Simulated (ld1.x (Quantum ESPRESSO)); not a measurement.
**PBE ultrasoft dataset for Ac, fully relativistic all-electron reference.**

```json
{
 "Element": "actinium (Ac)",
 "Generator": "ld1.x (Quantum ESPRESSO) 7.5",
 "Type": "ultrasoft",
 "Functional": "PBE",
 "Relativity": "fully relativistic",
 "Frozen core": "[Xe] 4f14 5d10 6s2",
 "Valence charge": "9",
 "Reference configuration": "5f0 6p6 6d1 7s0 7p0 (charge +2)",
 "Partial waves": "7s (bound, empty): rcut 3.20, rcutus 3.45 bohr; 7s channel at 1.25 Ry: rcut 3.20, rcutus 3.45 bohr; 6p (bound): rcut 2.45, rcutus 2.75 bohr; 7p (bound, empty): rcut 2.45, rcutus 2.75 bohr; 6d (bound): rcut 3.95, rcutus 4.25 bohr; 6d channel at 0.65 Ry: rcut 3.95, rcutus 4.25 bohr; 5f (bound, empty): rcut 1.65, rcutus 2.25 bohr; 5f channel at -0.1 Ry: rcut 1.65, rcutus 2.25 bohr",
 "Local potential": "all-electron potential smoothed inside 2.25 bohr (lloc = -1)",
 "Core correction": "a·sin(br)/r model core inside 1.20 bohr",
 "Augmentation charge": "PSQ, radius 1.50 bohr"
}
```

Open shells are filled in proportion to 2j + 1 (rel_dist='average').

Poles of the logarithmic derivatives, all-electron (AE) and pseudo (PS). s: poles at -0.6, 2.3 (AE) and -0.6, 2.3 (PS) Ry. p1/2: poles at -0.1, 3.0 (AE) and -0.1, 3.1 (PS) Ry. p3/2: poles at -2.2, 0.2, 3.5 (AE) and -2.2, 0.2, 3.6 (PS) Ry. d3/2: poles at -0.9, 1.3, 4.8 (AE) and -0.9, 1.3, 3.3 (PS) Ry. d5/2: poles at -0.8, 1.4, 5.0 (AE) and -0.8, 1.4, 3.3 (PS) Ry. f5/2: poles at -0.9, 0.8, 3.4 (AE) and -0.9, 0.8, 3.4 (PS) Ry. f7/2: poles at -0.8, 0.8, 3.4 (AE) and -0.8, 0.8, 3.4 (PS) Ry. Test radius 4.62 bohr.

* Configuration tests: test run stopped at test 1 of 7 (negative rho)
* Lowest eigenvalue of the overlap operator: -0.04 (s channel); it is negative, so in a basis up to 400 Ry S is not positive definite and the file is unfit for use
* Density cutoff estimated by the generator: 243 Ry

A Bessel basis up to 400 Ry misses an occupied level by 0.03 Ry, so cutoffs and ghosts were not judged. Its overlap operator is not positive definite in a basis up to 400 Ry (lowest eigenvalue s -0.04), so the file is unfit for use: the generalised eigenproblem breaks down once the basis is large enough, and its test numbers describe a broken file.

Time and hardware: the run behind this needed 2.6 s of wall time on one thread (processor not recorded).
